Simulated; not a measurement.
The numbers below are computed, except where a source is named.
Species: Be IV. Configuration: 2s1 (not the ground configuration).

Level of theory: scalar-relativistic Kohn-Sham, r2SCAN, spin-polarised, spherical densities, finite nucleus; open shells are filled with parallel spins first; meta-GGA in the generalised Kohn-Sham scheme; Fermi nuclear charge, rms radius 2.519 fm (a radial shooting solver on a logarithmic mesh with Libxc functionals).

Energy parts (hartree):
part                    energy
total                 -2.01765
kinetic                2.01838
electron-nucleus      -4.01888
Hartree                0.30403
exchange-correlation  -0.32118

Orbitals (lengths in bohr, moments of r in powers of bohr; r(90%) holds 90 % of the orbital's charge):
| orbital | occ. | eigenvalue (hartree) | r(90%) | <r^2> | <1/r> |
|---|---|---|---|---|---|
| 1s up | 0 | -7.18890 | 0.647 | 0.1723 | 4.315 |
| 2s up | 1 | -1.82310 | 2.25 | 2.562 | 1.005 |
| 2p up | 0 | -1.58730 | 2.23 | 2.424 | 0.8406 |

The highest occupied level is 2s up at -49.609 eV. The configuration is held as typed, so some empty levels lie below it. Spin moment in Bohr magnetons: 1. The density falls to 0.001 e/bohr^3 at r = 2.68 bohr.

Timing: the run behind this took 0.04 s on one thread (processor not recorded).
